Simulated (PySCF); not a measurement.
C₅H₁₂OSSi.
Cartesian coordinates in Å at the GFN2-xTB level; atoms count from 1:
```xyz
20
C5H12OSSi angstrom
Si     2.695    1.147    0.094
S      2.136   -0.167   -1.520
C      0.568   -0.683   -0.767
C     -0.606    0.107   -1.335
C     -1.877   -0.220   -0.552
C     -1.622    0.019    0.935
C     -0.408   -0.796    1.370
O      0.739   -0.469    0.611
H      3.833    1.832   -0.507
H      3.096    0.385    1.262
H      1.615    2.098    0.326
H      0.438   -1.758   -0.972
H     -0.381    1.172   -1.249
H     -0.719   -0.135   -2.392
H     -2.146   -1.267   -0.714
H     -2.703    0.401   -0.903
H     -1.420    1.079    1.107
H     -2.488   -0.270    1.532
H     -0.619   -1.871    1.260
H     -0.137   -0.592    2.408
```

IAO charges (e) from the PBE0/pcSseg-1 density (PySCF), one withheld:

| atom | bonded to | charge |
| --- | --- | --- |
| Si1 | S2 H9 H10 H11 | +0.5633 |
| S2 | Si1 C3 | -0.1971 |
| C3 | S2 C4 O8 H12 | +0.0101 |
| C4 | C3 C5 H13 H14 | -0.2758 |
| C5 | C4 C6 H15 H16 | ? |
| C6 | C5 C7 H17 H18 | -0.2765 |
| C7 | C6 O8 H19 H20 | -0.0556 |
| O8 | C7 C3 | -0.3847 |
| H9 | Si1 | -0.1272 |
| H10 | Si1 | -0.1151 |
| H11 | Si1 | -0.1263 |
| H12 | C3 | +0.1329 |
| H13 | C4 | +0.1403 |
| H14 | C4 | +0.1486 |
| H15 | C5 | +0.1269 |
| H16 | C5 | +0.1417 |
| H17 | C6 | +0.1379 |
| H18 | C6 | +0.1422 |
| H19 | C7 | +0.1194 |
| H20 | C7 | +0.1552 |

**Question.** What is the charge on C5?

**Answer.** The charges add up to the total charge, 0. The others sum to +0.2602, which leaves -0.2602 e for C5 (ring CH2 carbon); the computed value is -0.2600, the difference coming from rounding.

**Question.** Add each hydrogen's charge to the atom that carries it.

**Answer.** Si1 +0.1947, C3 +0.1430, C4 +0.0131, C5 +0.0086, C6 +0.0036, C7 +0.2190. Atoms without hydrogen keep their charges.

**Question.** Across which bond do the charges differ most?

**Answer.** Si1–S2: +0.5633 on Si1 against -0.1971 on S2, a difference of 0.7604 e. The lower charge is on the more electronegative element of the two (Pauling values: S 2.58, Si 1.90).

**Question.** Take the bonds between elements whose Pauling electronegativities differ by more than 0.25. In how many does the more electronegative atom carry the lower charge?

**Answer.** In 15 of 15.

**Question.** How much positive and how much negative charge does this set hold in all?

**Answer.** +1.8185 e on 11 atoms and -1.8183 e on 9.

The IAO scheme projects the occupied orbitals on a minimal set of polarised atomic orbitals and counts the electrons in each atom's part of it. The structure is a single GFN2-xTB conformer in the gas phase; no vibrational or solvent corrections.

Cost: the PBE0/pcSseg-1 NMR shielding run behind this (20 atoms in its input) took 36 s on one thread (processor not recorded).
